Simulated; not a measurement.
Problem. Ionisation ladder of americium, from Am66+ to Am87+. Each ion is in the ground configuration listed by NIST, and IE = E(next ion) - E(this ion). All-electron calculation, scalar-relativistic Kohn-Sham, r2SCAN, spin-polarised, spherical densities, finite nucleus; open shells are filled with parallel spins first (spin-orbit coupling, left out, can overturn this in heavy ions); meta-GGA in the generalised Kohn-Sham scheme; Fermi nuclear charge, rms radius 5.9048 fm. Program: a radial shooting solver on a logarithmic mesh with Libxc functionals.

| species | configuration | IE, Delta-SCF (eV) | -e(HOMO) (eV) | HOMO | <r> HOMO (bohr) |
|---|---|---|---|---|---|
| Am66+ | [Ar] 3d10 4s1 | 5064.8 | 5034.2 | 4s up | 0.271 |
| Am67+ | [Ar] 3d10 | 8149.0 | 8068.0 | 3d | 0.128 |
| Am68+ | [Ar] 3d9 | 8322.7 | 8241.4 | 3d down | 0.128 |
| Am69+ | [Ar] 3d8 | 8497.0 | 8415.4 | 3d down | 0.127 |
| Am70+ | [Ar] 3d7 | 8671.6 | 8589.9 | 3d down | 0.126 |
| Am71+ | [Ar] 3d6 | 8846.2 | 8764.7 | 3d down | 0.126 |
| Am72+ | [Ar] 3d5 | 9089.6 | 9004.5 | 3d up | 0.125 |
| Am73+ | [Ar] 3d4 | 9271.4 | 9186.0 | 3d up | 0.124 |
| Am74+ | [Ar] 3d3 | ? | 9368.1 | 3d up | 0.123 |
| Am75+ | [Ar] 3d2 | ? | 9550.5 | 3d up | 0.123 |
| Am76+ | [Ar] 3d1 | 9818.9 | 9733.2 | 3d up | 0.122 |
| Am77+ | [Ar] | ? | 10744.6 | 3p | 0.136 |
| Am78+ | [Ne] 3s2 3p5 | 10977.7 | 10905.4 | 3p down | 0.135 |
| Am79+ | [Ne] 3s2 3p4 | 11133.9 | 11064.2 | 3p down | 0.135 |
| Am80+ | [Ne] 3s2 3p3 | 11358.4 | 11283.0 | 3p up | 0.134 |
| Am81+ | [Ne] 3s2 3p2 | 11521.7 | 11446.8 | 3p up | 0.134 |
| Am82+ | [Ne] 3s2 3p1 | 11680.8 | 11608.4 | 3p up | 0.133 |
| Am83+ | [Ne] 3s2 | ? | 12982.2 | 3s | 0.131 |
| Am84+ | [Ne] 3s1 | 13227.8 | 13168.4 | 3s up | 0.131 |
| Am85+ | [Ne] | 28321 | 28118 | 2p | 0.0504 |
| Am86+ | [He] 2s2 2p5 | 28756 | 28555 | 2p down | 0.0502 |
| Am87+ | [He] 2s2 2p4 | 29178 | 28984 | 2p down | 0.0499 |

Estimate the withheld Delta-SCF values.

Solution. Am74+: 9453.7 eV (NIST 9560); Am75+: 9636.3 eV (NIST 9770); Am77+: 10817.3 eV (NIST 10490); Am83+: 13040.6 eV (NIST 13000).

Time and hardware: 23 timed runs behind this took 0.06 to 0.16 s of wall time each (median 0.12 s), on one thread (processor not recorded).
